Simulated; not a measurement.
Results of a calculation; reference values are marked as such.
All-electron atom: neutral oganesson in [Rn] 5f14 6d10 7p6 7d2 (a chosen configuration; the ground configuration is not known). Code: a radial shooting solver on a logarithmic mesh with Libxc functionals. Model: scalar-relativistic Kohn-Sham, SCAN, spin-polarised, spherical densities, finite nucleus; open shells are filled with parallel spins first (spin-orbit coupling, left out, can overturn this in heavy ions); meta-GGA in the generalised Kohn-Sham scheme; Fermi nuclear charge, rms radius 6.14 fm (estimated from 0.836 A^(1/3) + 0.57 fm).

Normalised radial functions P(r) = r R(r), r in bohr:

r          6p down
0.0005966   0.0040
0.0009876   0.0084
0.001648    0.0178
0.002728    0.0367
0.004516    0.0730
0.007475    0.1358
0.01247     0.2225
0.02065     0.2714
0.03418     0.1359
0.05657    -0.2341
0.0944     -0.2802
0.1563      0.3966
0.2587      0.0504
0.4282     -0.6520
0.7088      0.8205
1.183       1.0018
1.958       0.1898
3.241       0.0063
5.364       0.0000
8.951       0.0000
14.82       0.0000

6p down: eigenvalue -124.02 eV, 4 radial nodes at r = 0.0420, 0.119, 0.264, 0.558 bohr, <r> = 1.00 bohr, 90 % of the charge inside 1.41 bohr.

Timing: the calculation behind this took 0.38 s (wall time) on one thread (processor not recorded).
